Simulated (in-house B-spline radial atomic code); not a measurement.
Checks on a self-consistent run for Np24+, [Ar] 3d10 4s2 (4p1/2)1 (4p3/2)4 4d10 (4f5/2)5 (4f7/2)8 5s2 5p6 5d3. Computed with a radial B-spline atomic code at the basis-set limit: Dirac-Hartree-Fock, average of the jj configuration, Fermi nucleus of rms radius 5.74355 fm.

| orbital | q | ε (Eh) | <1/r> | <r²> | small-component weight |
| --- | --- | --- | --- | --- | --- |
| 1s1/2 | 2 | -4417.66045 | 124.824 | 0.000254078 | 0.13054 |
| 2s1/2 | 2 | -855.09582 | 31.6509 | 0.00373239 | 0.030863 |
| 2p1/2 | 2 | -824.71854 | 31.5672 | 0.00257209 | 0.030977 |
| 2p3/2 | 4 | -676.14436 | 23.0696 | 0.003731 | 0.026102 |
| 3s1/2 | 2 | -237.32285 | 11.5295 | 0.0240563 | 0.010652 |
| 3p1/2 | 2 | -223.45286 | 11.4133 | 0.0216687 | 0.010578 |
| 3p3/2 | 4 | -188.82787 | 9.18694 | 0.0276529 | 0.0091854 |
| 3d3/2 | 4 | -167.16644 | 9.06945 | 0.0207561 | 0.0090382 |
| 3d5/2 | 6 | -160.31080 | 8.61784 | 0.0223848 | 0.0086765 |
| 4s1/2 | 2 | -78.80910 | 4.97566 | 0.109591 | 0.0039258 |
| 4p1/2 | 1 | -72.80455 | 4.85796 | 0.109933 | 0.0038155 |
| 4p3/2 | 4 | -63.26791 | 4.13096 | 0.133611 | 0.0033413 |
| 4d3/2 | 4 | -52.96875 | 3.94499 | 0.132059 | 0.0031117 |
| 4d5/2 | 6 | -51.54280 | 3.79901 | 0.13929 | 0.002999 |
| 4f5/2 | 5 | -38.41251 | 3.55415 | 0.127265 | 0.0026655 |
| 4f7/2 | 8 | -38.06170 | 3.49811 | 0.130509 | 0.0026153 |
| 5s1/2 | 2 | -33.07745 | 2.33796 | 0.424849 | 0.0014239 |
| 5p1/2 | 2 | -30.22897 | 2.27163 | 0.446882 | 0.0013827 |
| 5p3/2 | 4 | -27.56671 | 1.99627 | 0.527815 | 0.0012067 |
| 5d3/2 | 1.2 | -23.51818 | 1.85814 | 0.589032 | 0.0010842 |
| 5d5/2 | 1.8 | -23.07374 | 1.8044 | 0.614493 | 0.0010473 |

Electron-electron repulsion V_ee = 8554.3844 hartree.

**Question.** What total energy follows from the eigenvalues?

**Answer.** The eigenvalues count the repulsion twice, so E = Σqε - V_ee = -20014.737 - 8554.384 = -28569.122 hartree; the run printed -28569.122.

**Question.** Does the Dirac virial theorem hold?

**Answer.** For a point nucleus E = -2c²Σq·w, with w the small-component weight. Here Σq·w = 0.75993 and c = 137.0360, so the ratio E/(-2c²Σq·w) is 1.000978; the finite nucleus accounts for the departure from 1.

**Question.** What diamagnetic shielding (Lamb formula) and susceptibility (Langevin formula) do the radii give?

**Answer.** σ = (α²/3)Σq<1/r> = 777.326/(3·137.036²) = 13798 ppm, and χ = -0.79199×10⁻⁶·Σq<r²> = -7.938×10⁻⁶ cm³/mol with Σq<r²> = 10.023 bohr². Both are non-relativistic formulas without the paramagnetism of open shells; for so heavy an element the full relativistic shielding is larger by tens of per cent.

Run time: the calculation behind this needed 0.9 s on one thread (processor not recorded).
